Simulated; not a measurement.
Reactions of CH₆BClSSi (`CS[SiH2]BCl`).

Computed with an electronic-structure code on PBE0-D4/def2-TZVP structures; ΔE is electronic, products minus reactants. CBS: MP2 limit from def2 TZ/QZ plus the TZ coupled-cluster correction, frozen cores. This one scheme is used for every species. DFT in def2-TZVPP. B3LYP here is the variant with VWN-RPA as its local correlation; programs differ in this. Elements past krypton have def2 core potentials. For I, Se outer-core shells are correlated without core-valence functions, which leaves a few kJ/mol of doubt a bond. Scalar relativity is left out up to krypton. One conformer a species, not always the lowest.

```csv
reaction,HF/CBS(def2) (kcal/mol),B3LYP-D4 (kcal/mol),CCSD(T)/CBS(def2) (kcal/mol)
`CS[SiH2]BCl` + `FB(F)[SeH]` → `C[Se]B(F)F` + `S[SiH2]BCl`,-3.2,-2.7,-2.8
`CS[SiH2]BCl` + CH₄ → `C[SiH2]BCl` + CH₃SH,13.2,16.0,15.6
`CS[SiH2]BCl` + HCl → `ClBCl` + `CS[SiH3]`,-28.9,-25.7,-25.2
`CS[SiH2]BCl` + H₂O → `CS[SiH2]BO` + HCl,-11.0,-10.3,-8.7
`CS[SiH2]BCl` + `OCF` → `FCO[SiH2]BCl` + CH₃SH,-11.0,-5.8,-5.2
`CS[SiH2]BCl` + silanol → `CS[SiH2]O[SiH3]` + `BCl`,-39.2,-33.2,-32.7
`CS[SiH2]BCl` + `BO[SiH2]C` → `BO[SiH2]SC` + `C[SiH2]BCl`,0.0,0.0,-0.1
`CS[SiH2]BCl` + H₂S → `S[SiH2]BCl` + CH₃SH,-1.6,0.1,0.3
`CS[SiH2]BCl` + `BO` → `BO[SiH2]SC` + `BCl`,-32.8,-26.0,-26.0
`CS[SiH2]BCl` + HI → `CS[SiH2]I` + `BCl`,-29.1,-25.6,-26.9
```

Largest T1 diagnostic: 0.014, for `BO`.

Wall times of runs on species here (2 to 13 atoms): PBE0-D4/def2-TZVPP single point (23 runs), 0.2 to 6 s each; PBE0-D4/def2-TZVP vibrational analysis (18 runs), 0.8 s to 2.2 min each. They ran on 2 to 4 threads of various AMD EPYC, Arm Neoverse and Intel Xeon processors (where recorded). Some hosts were shared, and the program was a development build.
